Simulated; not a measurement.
All-electron atom: the silver ion Ag35+ in [He] 2s1.5 2p6 3s2 3d0.5 (fractional occupations, a model configuration). Method: Dirac Kohn-Sham, revPBE, spin-unpolarised, spherical densities, finite nucleus; open shells fill j = l - 1/2 first; Fermi nuclear charge, rms radius 4.5454 fm; computed with a radial shooting solver on a logarithmic mesh with Libxc functionals.

Normalised radial functions P(r) = r R(r) (large component), r in bohr:

r	2p3/2	3d3/2
0.002064	0.0120	0.0001
0.002865	0.0225	0.0002
0.003946	0.0412	0.0004
0.005477	0.0758	0.0008
0.007604	0.1378	0.0020
0.01056	0.2455	0.0049
0.01465	0.4263	0.0117
0.02034	0.7142	0.0278
0.02824	1.1388	0.0640
0.03889	1.6830	0.1396
0.05398	2.2953	0.2942
0.07494	2.7659	0.5751
0.104	2.8151	1.0136
0.1444	2.2760	1.5512
0.2005	1.3437	1.9587
0.2783	0.5159	1.9018
0.3832	0.1145	1.2981
0.532	0.0109	0.5308
0.7385	0.0003	0.1074
1.025	0.0000	0.0081

2p3/2: eigenvalue -5302.9 eV, 0 radial nodes, <r> = 0.116 bohr, 90 % of the charge inside 0.188 bohr. 3d3/2: eigenvalue -2041.8 eV, 0 radial nodes, <r> = 0.271 bohr, 90 % of the charge inside 0.412 bohr.

Cost: the calculation behind this took 0.05 s on one thread (processor not recorded).
